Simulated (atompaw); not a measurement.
# Logarithmic derivatives: Cf, PAW (atompaw)

- Element: californium (Cf)
- Generator: atompaw 4.2.0.5
- Type: PAW
- Functional: PBE
- Relativity: scalar-relativistic
- Frozen core: [Xe] 4f14 5d10 5f9
- Valence charge: 11
- Reference configuration: 6s2 6p6 6d0 7s0 7p0 (charge +3)
- Partial waves: 6s (bound): rc 1.85 bohr; 7s (bound, empty): rc 3.00 bohr; 6p (bound): rc 2.65 bohr; 7p (bound, empty): rc 3.00 bohr; 6d (bound, empty): rc 3.00 bohr; 6d channel at 2.1 Ry: rc 3.00 bohr; 6f channel at 0.15 Ry: rc 2.90 bohr; 6f channel at 0.9 Ry: rc 2.90 bohr
- Local potential: vpsmatchnc scheme with l = 4 at 0 Ry, radius 2.85 bohr
- Core correction: smooth core density matched at 2.80 bohr
- Augmentation charge: besselshape compensation charge, radius 1.24 bohr; PAW radius 3.00 bohr; waves and projectors: custom rrkj gramschmidtortho

The phase is arctan(r·u′/u) with u = r·R(r), unwrapped; energies in Ry, scanned from -8 to 5 Ry. A pole is an energy at which the radial function vanishes at the test radius. The pseudo phase is shifted by a multiple of π to meet the all-electron one at the reference energy, and phase errors are pseudo minus all-electron; the curves can meet again beyond the range given. Levels narrower than the energy grid can be missing from the lists of poles.

**Question.** For each channel, where are the poles, and over which energies does the pseudopotential scatter like the atom?

**Answer.**

```json
{"channel": "s", "radius (bohr)": "3.01", "reference energy (Ry)": "-1.76", "poles, all-electron": "-6.20, 0.11", "poles, pseudo": "-6.20, -0.70, 0.85", "unbroken range about the reference energy with phases within 0.05 rad": "below -1.0", "phase error 1 Ry above the reference energy (rad)": "-0.101"}
{"channel": "p", "radius (bohr)": "3.01", "reference energy (Ry)": "-1.24", "poles, all-electron": "-3.66, 1.97", "poles, pseudo": "-3.66, 0.62, 4.27", "unbroken range about the reference energy with phases within 0.05 rad": "below -0.7", "phase error 1 Ry above the reference energy (rad)": "-0.096"}
{"channel": "d", "radius (bohr)": "3.01", "reference energy (Ry)": "-1.72", "poles, all-electron": "-1.07, 4.65", "poles, pseudo": "-1.07, 4.26", "unbroken range about the reference energy with phases within 0.05 rad": "below 4.9", "phase error 1 Ry above the reference energy (rad)": "-0.004"}
{"channel": "f", "radius (bohr)": "3.01", "reference energy (Ry)": "0.15", "poles, all-electron": "-2.38, 1.92", "poles, pseudo": "1.88, 3.60", "unbroken range about the reference energy with phases within 0.05 rad": "-2.1 to 2.5", "phase error 1 Ry above the reference energy (rad)": "-0.000"}
```

Phases in the p channel:

```json
{"E (Ry)": "-8.00", "all-electron": "1.431", "pseudo": "1.429"}
{"E (Ry)": "-7.76", "all-electron": "1.428", "pseudo": "1.426"}
{"E (Ry)": "-7.52", "all-electron": "1.425", "pseudo": "1.423"}
{"E (Ry)": "-7.28", "all-electron": "1.421", "pseudo": "1.419"}
{"E (Ry)": "-7.04", "all-electron": "1.417", "pseudo": "1.415"}
{"E (Ry)": "-6.80", "all-electron": "1.413", "pseudo": "1.410"}
{"E (Ry)": "-6.56", "all-electron": "1.408", "pseudo": "1.405"}
{"E (Ry)": "-6.32", "all-electron": "1.402", "pseudo": "1.400"}
{"E (Ry)": "-6.08", "all-electron": "1.396", "pseudo": "1.393"}
{"E (Ry)": "-5.84", "all-electron": "1.389", "pseudo": "1.387"}
{"E (Ry)": "-5.60", "all-electron": "1.381", "pseudo": "1.378"}
{"E (Ry)": "-5.36", "all-electron": "1.372", "pseudo": "1.369"}
{"E (Ry)": "-5.12", "all-electron": "1.360", "pseudo": "1.357"}
{"E (Ry)": "-4.88", "all-electron": "1.345", "pseudo": "1.341"}
{"E (Ry)": "-4.64", "all-electron": "1.323", "pseudo": "1.318"}
{"E (Ry)": "-4.40", "all-electron": "1.286", "pseudo": "1.281"}
{"E (Ry)": "-4.16", "all-electron": "1.199", "pseudo": "1.192"}
{"E (Ry)": "-3.92", "all-electron": "0.481", "pseudo": "0.461"}
{"E (Ry)": "-3.68", "all-electron": "-1.549", "pseudo": "-1.550"}
{"E (Ry)": "-3.44", "all-electron": "-1.691", "pseudo": "-1.694"}
{"E (Ry)": "-3.20", "all-electron": "-1.745", "pseudo": "-1.748"}
{"E (Ry)": "-2.96", "all-electron": "-1.781", "pseudo": "-1.785"}
{"E (Ry)": "-2.72", "all-electron": "-1.814", "pseudo": "-1.818"}
{"E (Ry)": "-2.48", "all-electron": "-1.847", "pseudo": "-1.852"}
{"E (Ry)": "-2.24", "all-electron": "-1.887", "pseudo": "-1.891"}
{"E (Ry)": "-2.00", "all-electron": "-1.936", "pseudo": "-1.940"}
{"E (Ry)": "-1.76", "all-electron": "-2.004", "pseudo": "-2.006"}
{"E (Ry)": "-1.52", "all-electron": "-2.102", "pseudo": "-2.104"}
{"E (Ry)": "-1.28", "all-electron": "-2.261", "pseudo": "-2.261"}
{"E (Ry)": "-1.04", "all-electron": "-2.543", "pseudo": "-2.547"}
{"E (Ry)": "-0.80", "all-electron": "-3.042", "pseudo": "-3.074"}
{"E (Ry)": "-0.56", "all-electron": "-3.646", "pseudo": "-3.724"}
{"E (Ry)": "-0.32", "all-electron": "-4.056", "pseudo": "-4.149"}
{"E (Ry)": "-0.08", "all-electron": "-4.281", "pseudo": "-4.380"}
{"E (Ry)": "0.16", "all-electron": "-4.411", "pseudo": "-4.522"}
{"E (Ry)": "0.40", "all-electron": "-4.495", "pseudo": "-4.626"}
{"E (Ry)": "0.64", "all-electron": "-4.554", "pseudo": "-4.721"}
{"E (Ry)": "0.88", "all-electron": "-4.597", "pseudo": "-4.836"}
{"E (Ry)": "1.12", "all-electron": "-4.631", "pseudo": "-5.043"}
{"E (Ry)": "1.36", "all-electron": "-4.658", "pseudo": "-5.723"}
{"E (Ry)": "1.60", "all-electron": "-4.682", "pseudo": "-7.057"}
{"E (Ry)": "1.84", "all-electron": "-4.702", "pseudo": "-7.457"}
{"E (Ry)": "2.08", "all-electron": "-4.721", "pseudo": "-7.596"}
{"E (Ry)": "2.32", "all-electron": "-4.738", "pseudo": "-7.668"}
{"E (Ry)": "2.56", "all-electron": "-4.755", "pseudo": "-7.714"}
{"E (Ry)": "2.80", "all-electron": "-4.771", "pseudo": "-7.747"}
{"E (Ry)": "3.04", "all-electron": "-4.788", "pseudo": "-7.772"}
{"E (Ry)": "3.28", "all-electron": "-4.806", "pseudo": "-7.793"}
{"E (Ry)": "3.52", "all-electron": "-4.826", "pseudo": "-7.810"}
{"E (Ry)": "3.76", "all-electron": "-4.848", "pseudo": "-7.825"}
{"E (Ry)": "4.00", "all-electron": "-4.874", "pseudo": "-7.839"}
{"E (Ry)": "4.24", "all-electron": "-4.906", "pseudo": "-7.852"}
{"E (Ry)": "4.48", "all-electron": "-4.947", "pseudo": "-7.864"}
{"E (Ry)": "4.72", "all-electron": "-5.003", "pseudo": "-7.876"}
{"E (Ry)": "4.96", "all-electron": "-5.087", "pseudo": "-7.888"}
```

Timing: the atompaw run behind this took 8 s on one thread (processor not recorded).
